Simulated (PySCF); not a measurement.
Intended: Cl2Zn, triplet, geometry from GFN2-xTB (such geometries of metal compounds can be far from the true shape) (a higher spin typed on purpose: for a closed-shell molecule this is an excited state), HF/STO-3G (PySCF).

Input for PySCF:
```python
from pyscf import gto, scf

mol = gto.M(
    atom='''
Zn
Cl 1 2.425766
Cl 1 2.425766 2 66.472157
''',
    basis='sto-3g',
    charge=0,
    spin=2,
    verbose=4,
)

mf = scf.RHF(mol)
mf.kernel()
```

What the program printed (banner, timings and long lists left out):

```
cycle= 29 E= -2666.32211914992  delta_E= -0.0571  |g|= 0.582  |ddm|= 0.188
  HOMO = -0.273627820271083  LUMO = 0.0791503149605127  gap/eV = 9.59958
cycle= 30 E= -2666.29407586168  delta_E= 0.028  |g|= 0.611  |ddm|= 0.0821
  HOMO = -0.281264844939286  LUMO = 0.0786858897321816  gap/eV = 9.79476
cycle= 31 E= -2666.24558257621  delta_E= 0.0485  |g|= 0.669  |ddm|= 0.419
  HOMO = -0.273266157214299  LUMO = 0.0784435175299892  gap/eV = 9.57051
cycle= 32 E= -2666.23625656738  delta_E= 0.00933  |g|= 0.677  |ddm|= 0.0316
  HOMO = -0.141896949059661  LUMO = 0.0752094120619985  gap/eV = 5.90776
cycle= 33 E= -2666.27021171076  delta_E= -0.034  |g|= 0.581  |ddm|= 1.89
  HOMO = -0.153789003264514  LUMO = 0.0773422636596754  gap/eV = 6.28940
cycle= 34 E= -2666.38999663171  delta_E= -0.12  |g|= 0.455  |ddm|= 0.233
  HOMO = -0.122980909015671  LUMO = 0.0846702135442467  gap/eV = 5.65047
cycle= 35 E= -2666.62719538049  delta_E= -0.237  |g|= 0.123  |ddm|= 1.63
  HOMO = -0.182520626601266  LUMO = 0.0832838330790277  gap/eV = 7.23291
cycle= 36 E= -2666.63578963294  delta_E= -0.00859  |g|= 0.124  |ddm|= 1.15
  HOMO = -0.236473985847398  LUMO = 0.0821259299559332  gap/eV = 8.66955
cycle= 37 E= -2666.66519553664  delta_E= -0.0294  |g|= 0.114  |ddm|= 0.846
  HOMO = -0.289380486361772  LUMO = 0.0808269162120149  gap/eV = 10.07386
cycle= 38 E= -2666.49567189728  delta_E= 0.17  |g|= 0.342  |ddm|=  1.4
  HOMO = -0.280850752617848  LUMO = 0.0805538800400452  gap/eV = 9.83432
cycle= 39 E= -2666.46141451424  delta_E= 0.0343  |g|= 0.395  |ddm|= 0.12
  HOMO = -0.27289495343906  LUMO = 0.0808505443745334  gap/eV = 9.62591
cycle= 40 E= -2666.49751466673  delta_E= -0.0361  |g|= 0.339  |ddm|= 0.202
  HOMO = -0.260895821170593  LUMO = 0.0805775659663108  gap/eV = 9.29196
cycle= 41 E= -2666.3454377219  delta_E= 0.152  |g|= 0.554  |ddm|= 0.538
  HOMO = -0.218562880210407  LUMO = 0.0801102662594632  gap/eV = 8.12731
cycle= 42 E= -2666.42385954361  delta_E= -0.0784  |g|= 0.448  |ddm|= 0.304
  HOMO = -0.181888252407198  LUMO = 0.0788710368959519  gap/eV = 7.09562
cycle= 43 E= -2666.43803766039  delta_E= -0.0142  |g|= 0.43  |ddm|= 0.0921
  HOMO = -0.239283435983675  LUMO = 0.0793175566903351  gap/eV = 8.66957
cycle= 44 E= -2666.28656423527  delta_E= 0.151  |g|= 0.609  |ddm|= 0.406
  HOMO = -0.26542888092539  LUMO = 0.0796056688305382  gap/eV = 9.38887
cycle= 45 E= -2666.18910679514  delta_E= 0.0975  |g|= 0.69  |ddm|= 0.188
  HOMO = -0.0257572012457832  LUMO = 0.0710923634550172  gap/eV = 2.63541
cycle= 46 E= -2666.59280604764  delta_E= -0.404  |g|= 0.175  |ddm|= 1.99
  HOMO = -0.186943358197786  LUMO = 0.0752902173582555  gap/eV = 7.13574
cycle= 47 E= -2666.662919467  delta_E= -0.0701  |g|= 0.102  |ddm|= 0.811
  HOMO = -0.265407588920551  LUMO = 0.0760757565361213  gap/eV = 9.29224
cycle= 48 E= -2666.66930122989  delta_E= -0.00638  |g|= 0.0896  |ddm|= 0.427
  HOMO = -0.273380113231886  LUMO = 0.0755656603310575  gap/eV = 9.49530
cycle= 49 E= -2666.36242129203  delta_E= 0.307  |g|= 0.524  |ddm|= 1.63
  HOMO = -0.29573350502925  LUMO = 0.0760507105093754  gap/eV = 10.11676
cycle= 50 E= -2666.45991609936  delta_E= -0.0975  |g|= 0.367  |ddm|= 0.429
SCF not converged.
SCF energy = -2666.45991609936
```

**Question.** Diagnose this run.

**Answer.** For an open shell PySCF turns `scf.RHF` into ROHF. That is a valid method for a triplet, but here its energy oscillates and the run stops after 50 cycles: `SCF not converged.`. Mend: try the unrestricted method, which converges in this case.
```diff
-mf = scf.RHF(mol)
+mf = scf.UHF(mol)
 mf.kernel()
```
The mended run converges to -2666.68321 Eh. Its orbital energies put both unpaired electrons in the Zn 3d shell, so this minimal-basis solution should not be taken for the real molecule's lowest triplet.
